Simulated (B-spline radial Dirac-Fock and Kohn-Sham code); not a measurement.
## Photoabsorption cross section of Es⁵⁺ by shell

System: Es⁵⁺, [Rn] 5f8.

The computed values come from an atomic code on a B-spline grid: the independent-particle Dirac-Slater model, thresholds from Dirac-Fock.

Computed thresholds (eV): K 138468.8, L1 26869.5, L2 25941.5, L3 20460.2, M1 7067.1, M2 6645.1, M3 5347.8, M4 4697.4, M5 4449.1, N1 1966.8, N2 1771.6, N3 1418.0, N4 1111.2, N5 1048.0, N6 642.2, N7 625.3, O1 516.0, O2 434.1, O3 344.4, O4 221.6, O5 208.0, O6 75.37, O7 73.27, P1 129.7, P2 101.1, P3 83.44.

```tsv
photon energy (eV)	total (b)	K (%)	L (%)	M (%)	N (%)	O (%)	P (%)
82.2	1.942e+07	–	–	–	–	100.0	–
325	563800	–	–	–	–	81.8	18.2
402	822700	–	–	–	–	90.7	9.3
722	4.324e+06	–	–	–	84.9	14.3	0.8
817	3.963e+06	–	–	–	85.6	13.6	0.7
2630	554900	–	–	–	84.7	14.3	0.9
3600	273400	–	–	–	83.5	15.3	1.1
6600	230400	–	–	71.8	22.9	4.8	0.5
8620	131700	–	–	74.4	20.6	4.6	0.5
9740	97140	–	–	74.4	20.5	4.6	0.5
10800	74930	–	–	74.3	20.4	4.7	0.5
12700	49710	–	–	74.2	20.4	4.8	0.6
18700	18510	–	–	74.0	20.3	4.9	0.7
22400	26620	–	56.4	32.3	8.8	2.2	0.3
25900	17990	–	55.7	32.7	9.0	2.2	0.3
33700	15240	–	73.7	19.4	5.3	1.4	0.2
37000	12020	–	73.9	19.2	5.3	1.3	0.2
59000	3583	–	74.5	18.7	5.2	1.3	0.2
67300	2534	–	74.6	18.7	5.1	1.3	0.2
87500	1264	–	74.7	18.5	5.1	1.3	0.3
```

Run: 15 s of CPU time on 1 thread of Intel(R) Xeon(R) Platinum 8488C (shared host), peak memory 0.45 GiB.
